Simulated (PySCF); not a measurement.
What settings do to a single point of [Ra(CO)2]2+

The sound run of [Ra(CO)2]2+ (singlet) uses PySCF 2.14.0, RKS TPSS, Ra CRENBL with ECP78, C def2-SVP, O def2-SVP; non-relativistic Hamiltonian with scalar-relativistic core potentials where named; density fitting; no spin-orbit coupling, grid (50, 194), threshold 1e-8 Eh and 55 cycles, at the relaxed geometry:

```xyz
5

Ra    0.0000    0.0000    0.0000
C     0.0000    0.0000    3.1720
O     0.0000    0.0000    4.3011
C     0.0000    0.0000   -3.1720
O     0.0000    0.0000   -4.3011
```

There Ra1 has a Mulliken charge of 1.82 e and the dipole about the centre of mass is 0.00 D. Each run below changes one thing and starts from free metal ions and neutral atoms unless it says otherwise; with 55 cycles, smearing, a level shift and second-order steps follow where DIIS fails, and their cycles count. Energy shifts count from the sound run.

| change | outcome | cycles | energy shift (eV) | largest force component (eV/Å) | charge on Ra1 (e) | dipole about the centre of mass (D) |
| --- | --- | --- | --- | --- | --- | --- |
| grid (99, 590) | converged | 8 | 0.0006 | 0.01 | 1.82 | 0.00 |
| charge changed by +4, spin kept, limit 99 cycles | converged | 21 | – | 4.31 | 2.23 | 0.00 |

(1) One further run converged with energy shift (eV) 0.78, largest force component (eV/Å) 10.97, charge on Ra1 (e) 1.80, dipole about the centre of mass (D) 0.00. Which change was it?
A. all coordinates × 0.94
B. spin (2S) set to 3, limit 94 cycles
C. threshold 0.0001

(2) And the other changes listed?

Unsound on purpose, so not properties of the compound: charge changed by +4, spin kept, limit 99 cycles.

Forces carry noise of the integration grid, about 0.01 to 0.03 eV/Å.

No frequency check is given that shows the relaxed geometry to be a minimum.

## Answers

(1) A.

(2) 
```json
{"change": "threshold 0.0001", "outcome": "converged", "cycles": "5", "energy shift (eV)": "0.0006", "largest force component (eV/Å)": "0.06", "charge on Ra1 (e)": "1.82", "dipole about the centre of mass (D)": "0.00"}
{"change": "spin (2S) set to 3, limit 94 cycles", "outcome": "refused", "cycles": "–", "energy shift (eV)": "–", "largest force component (eV/Å)": "–", "charge on Ra1 (e)": "–", "dipole about the centre of mass (D)": "–"}
```

Cost: 6 of the runs behind this (PySCF; inputs of 5 atoms) needed 2.6 to 18 s of wall time each (median 8.7 s), on 2 threads of Arm Neoverse V1. The hosts were shared with other jobs, which can slow a run.
